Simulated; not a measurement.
All-electron atom: Bh VI in [Rn] 5f14 6d2 (the NIST ground configuration). All-electron calculation, non-relativistic Kohn-Sham, r2SCAN, spin-polarised, spherical densities, point nucleus; open shells are filled with parallel spins first (spin-orbit coupling, left out, can overturn this in heavy ions); meta-GGA in the generalised Kohn-Sham scheme; relativity is left out, which matters for an element this heavy. Program: a radial shooting solver on a logarithmic mesh with Libxc functionals.

Unscreened Slater integrals over Kohn-Sham orbitals (cm^-1). They are taken over the spin-up orbitals.

integral,value
"F0(6d,6d)",115790
"F2(6d,6d)",63556
"F4(6d,6d)",43326
"F0(6d,6p)",126370
"F2(6d,6p)",67030
"G1(6d,6p)",81348
"G3(6d,6p)",51620
"F0(6d,5f)",142220
"F2(6d,5f)",43935
"F4(6d,5f)",22153
"G1(6d,5f)",14993
"G3(6d,5f)",13751
"G5(6d,5f)",11162
"F0(6d,6s)",129800
"G2(6d,6s)",58838
"F0(6p,6p)",141870
"F2(6p,6p)",78662
"F0(6p,5f)",168510
"F2(6p,5f)",63230
"G2(6p,5f)",26459
"G4(6p,5f)",21734
"F0(6p,6s)",147330
"G1(6p,6s)",103050
"F0(5f,5f)",252620
"F2(5f,5f)",128780
"F4(5f,5f)",85703
"F6(5f,5f)",63617
"F0(5f,6s)",179620
"G3(5f,6s)",29787
"F0(6s,6s)",153710

Derived for the open shells (J is the average intra-shell exchange parameter used in DFT+U). 6d: Racah B = F2/49 - 5 F4/441 = 805.8 cm^-1, C = 35 F4/441 = 3439 cm^-1, C/B = 4.27, F4/F2 = 0.682, J = (F2 + F4)/14 = 7634 cm^-1.

Time and hardware: the calculation behind this took 0.29 s on one thread (processor not recorded).
